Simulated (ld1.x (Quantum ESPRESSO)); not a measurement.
Before and after: TM semilocal potential for Pu (Z = 94)

| Item | Value |
| --- | --- |
| Element | plutonium |
| Generator | ld1.x (Quantum ESPRESSO) 7.5 |
| Type | norm-conserving Troullier–Martins (semilocal form) |
| Functional | PBEsol |
| Relativity | scalar-relativistic |
| Frozen core | [Xe] 4f14 5d10 |
| Valence charge | 16 |
| Reference configuration | 5f5 6s2 6p6 6d0 7s0 7p0 (charge +3) |
| Partial waves | 6s (bound): rc 2.15 bohr; 6p (bound): rc 1.60 bohr; 6d (bound, empty): rc 3.85 bohr; 5f (bound): rc 1.60 bohr |
| Local potential | the f channel |
| Core correction | Bessel-smoothed model core inside 1.40 bohr |

Change: wave 6s (bound): rc 2.15 bohr becomes 6s (bound): rc 1.50 bohr.

Cutoffs: the cutoffs (Ry, on a coarse ladder) from which the occupation-weighted sum of valence levels, in a spherical-Bessel basis at the reference potential, stays within 10 and 1 mRy of its value at 400 Ry; they do not see the model core or the augmentation charge, which bear on the density cutoff. Errors are all-electron minus pseudo energies relative to the spin-unpolarised reference configuration.

Task: How do hardness, ghosts and transferability respond?

Result: The potential gets neither clearly harder nor softer (100 Ry and 120 Ry → 100 Ry and 120 Ry); the f channel sets the loose cutoff, while the largest relative change is in s, which becomes harder; of the 6 tests that both files solve, the error grows in 1 and shrinks in 5 by more than 15 % and 0.3 meV (median size 1214.4 → 42.9 meV); neither file shows a bound ghost at the reference potential, the only one tested. A semilocal file is local in each channel, so a ghost entry of none says nothing of the separable form that plane-wave codes build from it.

| quantity | base | changed |
| --- | --- | --- |
| cutoff, loose | 100 Ry | 100 Ry |
| cutoff, tight | 120 Ry | 120 Ry |
| loose cutoff by channel (10 mRy a level) | s 18 Ry, p 25 Ry, f 90 Ry | s 50 Ry, p 25 Ry, f 90 Ry |
| bound ghosts | none | none |
| tests counted (converged, no solver errors) | 6 of 7 | 6 of 7 |
| error for 5f6 6s2 6p6 6d0 7s2 7p0, meV [ΔE -39.69 eV] | +1513 | +51 |
| error for 5f6 6s2 6p6 6d0 7s1 7p0, meV [ΔE -33.34 eV] | +995 | +8.0 |
| error for 5f6 6s2 6p6 6d0 7s0 7p0, meV [ΔE -21.69 eV] | -56 | -74 |
| error for 5f6 6s2 6p6 6d0.5 7s1.5 7p0, meV [ΔE -38.41 eV] | +1123 | +35 |
| error for 5f5 6s2 6p6 6d0 7s2 7p0, meV [ΔE -32.50 eV] | +2869 | +215 |
| error for 5f6 6s2 6p6 6d0 7s1.5 7p0, meV [ΔE -37.15 eV] | +1305 | +33 |
| s: phases at 4.21 bohr within 0.05 rad from the reference energy up to (Ry; the scan ends near 5) | -2.3 | -1.9 |
| p: phases at 4.21 bohr within 0.05 rad from the reference energy up to (Ry; the scan ends near 5) | n/a | n/a |
| d: phases at 4.21 bohr within 0.05 rad from the reference energy up to (Ry; the scan ends near 5) | 2.1 | 2.1 |
| f: phases at 4.21 bohr within 0.05 rad from the reference energy up to (Ry; the scan ends near 5) | n/a | n/a |

Base: Tests not counted: 5f6 6s2 6p6 6d0 7s0 7p2 (solver errors, printed error -7.3 eV). Changed file: Tests not counted: 5f6 6s2 6p6 6d0 7s0 7p2 (pseudo-atom not self-consistent, printed error -1317 eV).

The phases are scanned on a grid, which can step over a narrow ghost, so a range of agreement may be shorter than given.

Timing: of two timed runs behind this, the shorter took 2.6 s of wall time and the longer 4 s, on one thread (processor not recorded).
